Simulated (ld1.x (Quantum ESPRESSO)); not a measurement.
**tungsten (W) PAW: all-electron and pseudo phase curves**

ld1.x (Quantum ESPRESSO) 7.5 input, shortened:

```
&input
   title='W', zed=74., rel=1, dft='WC', iswitch=3,
   config='[Xe] 4f14 5d4 6s0 6p0'
 /
 &inputp
   pseudotype=3, lpaw=.true., tm=.true., lloc=-1, rcloc=1.60,
   nlcc=.true., new_core_ps=.true., rcore=1.10,
   which_augfun='BESSEL', rmatch_augfun=1.30
 /
6
5S  1  0   2.00   0.00  1.35  1.45  0.0
6S  2  0   0.00   0.00  1.35  1.45  0.0
5P  2  1   6.00   0.00  1.60  1.65  0.0
6P  3  1   0.00   0.00  1.60  1.65  0.0
5D  3  2   4.00   0.00  2.35  2.90  0.0
5D  3  2   0.00   3.80  2.35  2.90  0.0
 &test
   configts(1)='5s2 5p6 5d4 6s0 6p0'
 /
```

The phase is arctan(r·u′/u) with u = r·R(r), unwrapped; energies in Ry, scanned from -9 to 5 Ry. A pole is an energy at which the radial function vanishes at the test radius. The pseudo phase is shifted by a multiple of π to meet the all-electron one at the reference energy, and phase errors are pseudo minus all-electron; the curves can meet again beyond the range given. Levels narrower than the energy grid can be missing from the lists of poles. n/a: not evaluated, since a narrow level or a reset projector energy made the automatic matching unsafe.

```csv
channel,radius (bohr),reference energy (Ry),"poles, all-electron","poles, pseudo",unbroken range about the reference energy with phases within 0.05 rad,phase error 1 Ry above the reference energy (rad)
s,3.17,-1.41,-0.41,-0.41,n/a,n/a
p,3.17,-0.94,"-4.33, 0.79","-4.33, 0.79",below 3.5,+0.000
d,3.17,-1.46,"-1.25, 2.94","-1.25, 2.94",the whole range,-0.003
```

The ghost test of this file was not conclusive. Its overlap operator is not positive definite in a basis up to 400 Ry (lowest eigenvalue p -0.02), so the file is unfit for use: the generalised eigenproblem breaks down once the basis is large enough, and its test numbers describe a broken file.

Phases in the s channel:

| E (Ry) | all-electron | pseudo |
| --- | --- | --- |
| -9.00 | 1.454 | 1.454 |
| -8.52 | 1.450 | 1.450 |
| -8.04 | 1.445 | 1.445 |
| -7.56 | 1.439 | 1.439 |
| -7.08 | 1.428 | 1.428 |
| -6.60 | -1.713 | -1.713 |
| -6.12 | -1.721 | -1.721 |
| -5.64 | -1.731 | -1.731 |
| -5.16 | -1.742 | -1.742 |
| -4.68 | -1.757 | -1.757 |
| -4.20 | -1.775 | -1.775 |
| -3.72 | -1.801 | -1.801 |
| -3.24 | -1.840 | -1.840 |
| -2.76 | -1.906 | -1.906 |
| -2.28 | -2.057 | -2.057 |
| -1.80 | -2.673 | -2.673 |
| -1.32 | -4.228 | -4.228 |
| -0.84 | -4.597 | -4.597 |
| -0.36 | -4.721 | -4.721 |
| 0.12 | -4.797 | -4.797 |
| 0.60 | -4.865 | -4.866 |
| 1.08 | -4.952 | -4.954 |
| 1.56 | -5.107 | -5.116 |
| 2.04 | -5.562 | -5.611 |
| 2.52 | -6.883 | -6.969 |
| 3.00 | -7.469 | -7.500 |
| 3.48 | -7.645 | -7.662 |
| 3.96 | -7.727 | -7.741 |
| 4.44 | -7.777 | -7.790 |
| 4.92 | -7.812 | -7.826 |

The run behind this took 3.2 s of wall time on one thread (processor not recorded).
